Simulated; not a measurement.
Nudged elastic band run: BClFH4N

The input (input.yaml):

```yaml
crystal:
  periodic: [false, false, false]
  atoms:
    - { symbol: B, position_ang: [0.012482, -0.377622, -0.460068] }
    - { symbol: F, position_ang: [-0.149503, -0.211194, 0.864476] }
    - { symbol: "N", position_ang: [1.291889, -0.350574, -1.027554] }
    - { symbol: H, position_ang: [2.130019, -0.204605, -0.464376] }
    - { symbol: H, position_ang: [1.457085, -0.470819, -2.025276] }
    - { symbol: Cl, position_ang: [-1.435957, -0.630768, -1.46194] }
    - { symbol: H, position_ang: [-0.122531, 2.733454, 2.260451] }
    - { symbol: H, position_ang: [-0.182683, 2.018427, 1.983485] }
basis:
  gaussian: { orbitals: def2-SVP }
hamiltonian:
  xc: pbe
neb:
  order_check: false
  images: 9
  f_tol: 0.03
  max_iterations: 60
  final_atoms:
    - { symbol: B, position_ang: [-0.00888038, 0.51650413, -0.50474466] }
    - { symbol: F, position_ang: [0.00935985, 0.21120759, 2.3232149] }
    - { symbol: "N", position_ang: [1.23234073, 0.01778512, -0.88722534] }
    - { symbol: H, position_ang: [1.34159705, -0.83005803, -1.44606739] }
    - { symbol: H, position_ang: [2.1099556, 0.43949887, -0.5834111] }
    - { symbol: Cl, position_ang: [-1.51922255, -0.24414606, -1.02572862] }
    - { symbol: H, position_ang: [-0.07264073, 1.54434444, 0.15417564] }
    - { symbol: H, position_ang: [-0.09170857, 0.85116293, 1.63898456] }
  initial_path:
    images:
      - { positions_ang: [[0.012482, -0.377622, -0.460068], [-0.149503, -0.211194, 0.864476], [1.291889, -0.350574, -1.027554], [2.130019, -0.204605, -0.464376], [1.457085, -0.470819, -2.025276], [-1.435957, -0.630768, -1.46194], [-0.122531, 2.733454, 2.260451], [-0.182683, 2.018427, 1.983485]] }
      - { positions_ang: [[0.01006818, -0.30087861, -0.3610913], [-0.11181173, -0.13960038, 1.03126745], [1.29840462, -0.29336777, -0.97561486], [2.06066505, -0.36413298, -0.56189252], [1.51990942, -0.21168481, -1.84675763], [-1.47504906, -0.51777921, -1.34052534], [-0.13246916, 2.47538726, 1.88614064], [-0.16891632, 1.85835549, 1.83767158]] }
      - { positions_ang: [[0.00765437, -0.22413521, -0.26211461], [-0.07412047, -0.06800677, 1.19805889], [1.30492023, -0.23616153, -0.92367572], [1.99131111, -0.52366096, -0.65940905], [1.58273383, 0.04744938, -1.66823927], [-1.51414112, -0.40479041, -1.21911069], [-0.14240731, 2.21732053, 1.51183028], [-0.15514965, 1.69828398, 1.69185816]] }
      - { positions_ang: [[0.00524055, -0.14739182, -0.16313791], [-0.0364292, 0.00358685, 1.36485034], [1.31143585, -0.1789553, -0.87173658], [1.92195716, -0.68318894, -0.75692557], [1.64555825, 0.30658357, -1.4897209], [-1.55323318, -0.29180162, -1.09769603], [-0.15234547, 1.95925379, 1.13751992], [-0.14138297, 1.53821247, 1.54604474]] }
      - { positions_ang: [[0.00282674, -0.07064842, -0.06416122], [0.00126207, 0.07518046, 1.53164178], [1.31795147, -0.12174906, -0.81979743], [1.85260322, -0.84271692, -0.85444209], [1.70838266, 0.56571776, -1.31120254], [-1.59232524, -0.17881282, -0.97628137], [-0.16228362, 1.70118706, 0.76320956], [-0.12761629, 1.37814096, 1.40023132]] }
      - { positions_ang: [[0.00041292, 0.00609497, 0.03481548], [0.03895334, 0.14677408, 1.69843323], [1.32446708, -0.06454283, -0.76785829], [1.78324927, -1.0022449, -0.95195862], [1.77120708, 0.82485195, -1.13268417], [-1.6314173, -0.06582403, -0.85486672], [-0.17222178, 1.44312032, 0.3888992], [-0.11384961, 1.21806945, 1.2544179]] }
      - { positions_ang: [[-0.00144574, 0.1081768, -0.07309655], [0.03303464, 0.15966078, 1.82338956], [1.30604181, -0.04807724, -0.7917317], [1.69491883, -0.96780753, -1.05078037], [1.83895678, 0.74778133, -1.02282956], [-1.60897835, -0.10148843, -0.8890391], [-0.15230557, 1.46336515, 0.34195449], [-0.1094214, 1.14468814, 1.33133123]] }
      - { positions_ang: [[-0.0033044, 0.21025863, -0.18100858], [0.02711594, 0.17254748, 1.94834589], [1.28761654, -0.03161165, -0.81560511], [1.60658838, -0.93337015, -1.14960212], [1.90670648, 0.67071071, -0.91297494], [-1.5865394, -0.13715284, -0.92321148], [-0.13238936, 1.48360997, 0.29500978], [-0.10499319, 1.07130684, 1.40824456]] }
      - { positions_ang: [[-0.00516306, 0.31234047, -0.28892061], [0.02119724, 0.18543418, 2.07330223], [1.26919127, -0.01514606, -0.83947852], [1.51825794, -0.89893278, -1.24842388], [1.97445619, 0.5936401, -0.80312033], [-1.56410045, -0.17281724, -0.95738386], [-0.11247315, 1.50385479, 0.24806507], [-0.10056499, 0.99792554, 1.4851579]] }
      - { positions_ang: [[-0.00702172, 0.4144223, -0.39683263], [0.01527855, 0.19832089, 2.19825856], [1.250766, 0.00131953, -0.86335193], [1.42992749, -0.8644954, -1.34724563], [2.04220589, 0.51656948, -0.69326571], [-1.5416615, -0.20848165, -0.99155624], [-0.09255694, 1.52409962, 0.20112035], [-0.09613678, 0.92454423, 1.56207123]] }
      - { positions_ang: [[-0.00888038, 0.51650413, -0.50474466], [0.00935985, 0.21120759, 2.3232149], [1.23234073, 0.01778512, -0.88722534], [1.34159705, -0.83005803, -1.44606739], [2.1099556, 0.43949887, -0.5834111], [-1.51922255, -0.24414606, -1.02572862], [-0.07264073, 1.54434444, 0.15417564], [-0.09170857, 0.85116293, 1.63898456]] }
```

Launched with:

```bash
$ dft run input.yaml --threads 2 --pin off --max-ram 3072MiB --backend cpu --events-out ev --progress --plain --runs-dir out
```

Output, in part (warnings, iteration lines):

```
NEB end point (image 0): max|allowed force component| = 2.530e-2 eV/Å (the criterion of neb.relax_end_points is 1.000e-2)
NEB end point (image 10): max|allowed force component| = 1.926e-2 eV/Å (the criterion of neb.relax_end_points is 1.000e-2)
NEB iter   1: max|band force component| = 2.349e1 eV/Å  barrier→ = 5.9392 eV  barrier← = 4.7481 eV  Δτ_max = 0.2000 Å  (291 SCF iters)
NEB iter   2: max|band force component| = 2.807e0 eV/Å  barrier→ = 2.8356 eV  barrier← = 1.6446 eV  Δτ_max = 0.2000 Å  (301 SCF iters)
NEB iter   3: max|band force component| = 1.749e0 eV/Å  barrier→ = 2.5340 eV  barrier← = 1.3430 eV  Δτ_max = 0.2000 Å  (284 SCF iters)
NEB iter   4: max|band force component| = 2.319e0 eV/Å  barrier→ = 2.5423 eV  barrier← = 1.3512 eV  Δτ_max = 0.1003 Å  (275 SCF iters)
NEB iter   5: max|band force component| = 1.116e0 eV/Å  barrier→ = 2.5363 eV  barrier← = 1.3452 eV  Δτ_max = 0.1982 Å  (256 SCF iters)
NEB iter   6: max|band force component| = 1.848e0 eV/Å  barrier→ = 2.4272 eV  barrier← = 1.2361 eV  Δτ_max = 0.0996 Å  (266 SCF iters)
NEB iter   7: max|band force component| = 1.378e0 eV/Å  barrier→ = 2.3272 eV  barrier← = 1.1361 eV  Δτ_max = 0.1010 Å  (255 SCF iters)
NEB iter   8: max|band force component| = 7.926e-1 eV/Å  barrier→ = 2.2096 eV  barrier← = 1.0186 eV  Δτ_max = 0.1002 Å  (251 SCF iters)
NEB iter   9: max|band force component| = 5.817e-1 eV/Å  barrier→ = 2.1807 eV  barrier← = 0.9896 eV  Δτ_max = 0.0796 Å  (245 SCF iters)
NEB iter  10: max|band force component| = 3.018e-1 eV/Å  barrier→ = 2.1863 eV  barrier← = 0.9952 eV  CI = image 7  Δτ_max = 0.1015 Å  (247 SCF iters)
NEB iter  11: max|band force component| = 6.964e-1 eV/Å  barrier→ = 2.3180 eV  barrier← = 1.1269 eV  CI = image 7  Δτ_max = 0.0507 Å  (250 SCF iters)
NEB iter  12: max|band force component| = 6.204e-1 eV/Å  barrier→ = 2.3615 eV  barrier← = 1.1704 eV  CI = image 7  Δτ_max = 0.0506 Å  (255 SCF iters)
NEB iter  13: max|band force component| = 4.181e-1 eV/Å  barrier→ = 2.3871 eV  barrier← = 1.1960 eV  CI = image 7  Δτ_max = 0.0436 Å  (253 SCF iters)
NEB iter  14: max|band force component| = 2.436e-1 eV/Å  barrier→ = 2.3891 eV  barrier← = 1.1981 eV  CI = image 7  Δτ_max = 0.0506 Å  (252 SCF iters)
NEB iter  15: max|band force component| = 1.199e0 eV/Å  barrier→ = 2.3881 eV  barrier← = 1.1970 eV  CI = image 7  Δτ_max = 0.0245 Å  (232 SCF iters)
NEB iter  16: max|band force component| = 2.781e-1 eV/Å  barrier→ = 2.3874 eV  barrier← = 1.1963 eV  CI = image 7  Δτ_max = 0.0345 Å  (246 SCF iters)
NEB iter  17: max|band force component| = 7.985e-2 eV/Å  barrier→ = 2.3870 eV  barrier← = 1.1960 eV  CI = image 7  Δτ_max = 0.0123 Å  (238 SCF iters)
NEB iter  18: max|band force component| = 1.265e-1 eV/Å  barrier→ = 2.3867 eV  barrier← = 1.1956 eV  CI = image 7  Δτ_max = 0.0061 Å  (223 SCF iters)
NEB iter  19: max|band force component| = 6.593e-2 eV/Å  barrier→ = 2.3864 eV  barrier← = 1.1954 eV  CI = image 7  Δτ_max = 0.0062 Å  (222 SCF iters)
NEB iter  20: max|band force component| = 5.344e-2 eV/Å  barrier→ = 2.3861 eV  barrier← = 1.1950 eV  CI = image 7  Δτ_max = 0.0062 Å  (219 SCF iters)
NEB iter  21: max|band force component| = 2.358e-2 eV/Å  barrier→ = 2.3857 eV  barrier← = 1.1947 eV  CI = image 7  Δτ_max = 0.0123 Å  (220 SCF iters)
NEB iter  22: max|band force component| = 3.888e-2 eV/Å  barrier→ = 2.3849 eV  barrier← = 1.1939 eV  CI = image 7  Δτ_max = 0.0246 Å  (30 SCF iters)
NEB iter  23: max|band force component| = 3.699e-2 eV/Å  barrier→ = 2.3831 eV  barrier← = 1.1921 eV  CI = image 7  Δτ_max = 0.0246 Å  (235 SCF iters)
NEB iter  24: max|band force component| = 4.174e-2 eV/Å  barrier→ = 2.3810 eV  barrier← = 1.1899 eV  CI = image 7  Δτ_max = 0.0123 Å  (244 SCF iters)
NEB iter  25: max|band force component| = 4.062e-2 eV/Å  barrier→ = 2.3799 eV  barrier← = 1.1888 eV  CI = image 7  Δτ_max = 0.0123 Å  (232 SCF iters)
NEB iter  26: max|band force component| = 4.207e-2 eV/Å  barrier→ = 2.3787 eV  barrier← = 1.1877 eV  CI = image 7  Δτ_max = 0.0246 Å  (225 SCF iters)
NEB iter  27: max|band force component| = 4.320e-2 eV/Å  barrier→ = 2.3762 eV  barrier← = 1.1851 eV  CI = image 7  Δτ_max = 0.0492 Å  (245 SCF iters)
NEB iter  28: max|band force component| = 4.943e-2 eV/Å  barrier→ = 2.3704 eV  barrier← = 1.1793 eV  CI = image 7  Δτ_max = 0.0492 Å  (251 SCF iters)
NEB iter  29: max|band force component| = 6.768e-2 eV/Å  barrier→ = 2.3637 eV  barrier← = 1.1726 eV  CI = image 7  Δτ_max = 0.0246 Å  (242 SCF iters)
NEB iter  30: max|band force component| = 7.570e-2 eV/Å  barrier→ = 2.3600 eV  barrier← = 1.1689 eV  CI = image 7  Δτ_max = 0.0491 Å  (248 SCF iters)
NEB iter  31: max|band force component| = 8.948e-2 eV/Å  barrier→ = 2.3519 eV  barrier← = 1.1608 eV  CI = image 7  Δτ_max = 0.0981 Å  (245 SCF iters)
NEB iter  32: max|band force component| = 1.112e-1 eV/Å  barrier→ = 2.3335 eV  barrier← = 1.1424 eV  CI = image 7  Δτ_max = 0.0980 Å  (252 SCF iters)
NEB iter  33: max|band force component| = 1.699e-1 eV/Å  barrier→ = 2.3124 eV  barrier← = 1.1213 eV  CI = image 7  Δτ_max = 0.0496 Å  (251 SCF iters)
NEB iter  34: max|band force component| = 1.980e-1 eV/Å  barrier→ = 2.3008 eV  barrier← = 1.1097 eV  CI = image 7  Δτ_max = 0.0495 Å  (249 SCF iters)
NEB iter  35: max|band force component| = 2.234e-1 eV/Å  barrier→ = 2.2884 eV  barrier← = 1.0973 eV  CI = image 7  Δτ_max = 0.0495 Å  (251 SCF iters)
NEB iter  36: max|band force component| = 2.478e-1 eV/Å  barrier→ = 2.2752 eV  barrier← = 1.0841 eV  CI = image 7  Δτ_max = 0.0494 Å  (250 SCF iters)
NEB iter  37: max|band force component| = 2.713e-1 eV/Å  barrier→ = 2.2612 eV  barrier← = 1.0702 eV  CI = image 7  Δτ_max = 0.0982 Å  (251 SCF iters)
NEB iter  38: max|band force component| = 3.241e-1 eV/Å  barrier→ = 2.2317 eV  barrier← = 1.0407 eV  CI = image 7  Δτ_max = 0.1928 Å  (249 SCF iters)
NEB iter  39: max|band force component| = 4.326e-1 eV/Å  barrier→ = 2.1807 eV  barrier← = 0.9897 eV  CI = image 7  Δτ_max = 0.0984 Å  (257 SCF iters)
NEB iter  40: max|band force component| = 4.483e-1 eV/Å  barrier→ = 2.1595 eV  barrier← = 0.9684 eV  CI = image 7  Δτ_max = 0.0492 Å  (250 SCF iters)
NEB iter  41: max|band force component| = 4.210e-1 eV/Å  barrier→ = 2.1499 eV  barrier← = 0.9589 eV  CI = image 7  Δτ_max = 0.0492 Å  (253 SCF iters)
NEB iter  42: max|band force component| = 4.575e-1 eV/Å  barrier→ = 2.1387 eV  barrier← = 0.9476 eV  CI = image 7  Δτ_max = 0.0981 Å  (250 SCF iters)
NEB iter  43: max|band force component| = 5.775e-1 eV/Å  barrier→ = 2.1182 eV  barrier← = 0.9272 eV  CI = image 7  Δτ_max = 0.1957 Å  (252 SCF iters)
NEB iter  44: max|band force component| = 3.717e-1 eV/Å  barrier→ = 2.1061 eV  barrier← = 0.9151 eV  CI = image 7  Δτ_max = 0.1950 Å  (260 SCF iters)
NEB iter  45: max|band force component| = 6.805e-1 eV/Å  barrier→ = 2.1033 eV  barrier← = 0.9122 eV  CI = image 7  Δτ_max = 0.0987 Å  (256 SCF iters)
NEB iter  46: max|band force component| = 5.160e-1 eV/Å  barrier→ = 2.1014 eV  barrier← = 0.9103 eV  CI = image 7  Δτ_max = 0.0985 Å  (253 SCF iters)
NEB iter  47: max|band force component| = 2.326e-1 eV/Å  barrier→ = 2.0999 eV  barrier← = 0.9088 eV  CI = image 7  Δτ_max = 0.0835 Å  (253 SCF iters)
NEB iter  48: max|band force component| = 2.683e-1 eV/Å  barrier→ = 2.0984 eV  barrier← = 0.9074 eV  CI = image 7  Δτ_max = 0.0422 Å  (256 SCF iters)
NEB iter  49: max|band force component| = 1.550e-1 eV/Å  barrier→ = 2.0979 eV  barrier← = 0.9068 eV  CI = image 7  Δτ_max = 0.0423 Å  (254 SCF iters)
NEB iter  50: max|band force component| = 1.710e-1 eV/Å  barrier→ = 2.0977 eV  barrier← = 0.9067 eV  CI = image 7  Δτ_max = 0.0211 Å  (248 SCF iters)
NEB iter  51: max|band force component| = 6.031e-2 eV/Å  barrier→ = 2.0977 eV  barrier← = 0.9066 eV  CI = image 7  Δτ_max = 0.0423 Å  (239 SCF iters)
NEB iter  52: max|band force component| = 5.084e-2 eV/Å  barrier→ = 2.0977 eV  barrier← = 0.9066 eV  CI = image 7  Δτ_max = 0.0422 Å  (231 SCF iters)
NEB iter  53: max|band force component| = 4.472e-1 eV/Å  barrier→ = 2.0977 eV  barrier← = 0.9066 eV  CI = image 7  Δτ_max = 0.0211 Å  (230 SCF iters)
NEB iter  54: max|band force component| = 9.109e-2 eV/Å  barrier→ = 2.0977 eV  barrier← = 0.9066 eV  CI = image 7  Δτ_max = 0.0421 Å  (218 SCF iters)
NEB iter  55: max|band force component| = 2.606e-1 eV/Å  barrier→ = 2.0977 eV  barrier← = 0.9066 eV  CI = image 7  Δτ_max = 0.0212 Å  (217 SCF iters)
NEB iter  56: max|band force component| = 1.036e-1 eV/Å  barrier→ = 2.0977 eV  barrier← = 0.9066 eV  CI = image 7  Δτ_max = 0.0433 Å  (218 SCF iters)
NEB iter  57: max|band force component| = 2.127e-1 eV/Å  barrier→ = 2.0977 eV  barrier← = 0.9066 eV  CI = image 7  Δτ_max = 0.0211 Å  (215 SCF iters)
NEB iter  58: max|band force component| = 4.125e-2 eV/Å  barrier→ = 2.0977 eV  barrier← = 0.9066 eV  CI = image 7  Δτ_max = 0.0424 Å  (216 SCF iters)
NEB iter  59: max|band force component| = 3.461e-2 eV/Å  barrier→ = 2.0977 eV  barrier← = 0.9066 eV  CI = image 7  Δτ_max = 0.0422 Å  (201 SCF iters)
NEB iter  60: max|band force component| = 3.909e-2 eV/Å  barrier→ = 2.0977 eV  barrier← = 0.9066 eV  CI = image 7  Δτ_max = 0.0211 Å  (208 SCF iters)
Error: NEB band did not converge after 60 iterations: max|band force component| = 3.91e-2 eV/Å (threshold 3.0e-2), which iteration 21 met ahead of a move of the climbing image (`neb.f_tol`); raise `neb.max_iterations` in a new run, which can start from the last band evaluated (`neb.initial_path`, …
```

It did not converge within its limit. The band force fell under the threshold earlier too, but the program's further tests of the path sent the band on. The band didn't meet its force threshold, so its energies are provisional: the largest band force was still 0.04 eV/Å, and over the last iterations the top stayed at 2.10 eV. The orbitals stay closed-shell, which can raise the energy where a bond breaks towards radicals; this wasn't checked here.

Final band (atoms are numbered from 1 in the order of the input):

```csv
image,path coordinate (Å),energy (kJ/mol),B1–F2 (Å),H7–H8 (Å),B1–H7 (Å)
0,0.00,0.0,1.34,0.77,4.14
1,1.31,0.9,1.34,0.77,3.60
2,2.61,0.3,1.34,0.77,3.34
3,3.92,0.7,1.34,0.77,3.12
4,5.23,61.5,1.34,0.77,3.28
5,6.54,41.1,1.34,0.77,3.28
6,7.85,13.7,1.35,0.77,2.45
7,9.16,202.4,1.70,1.03,1.37
8,9.57,155.0,2.08,1.31,1.26
9,9.97,121.5,2.50,1.52,1.23
10,10.37,114.9,2.84,1.64,1.22
```

Run time: 8.3 min on 2 threads of AMD EPYC 7R43 64-Core Processor (Zen 3) (shared host), peak memory 0.13 GiB.
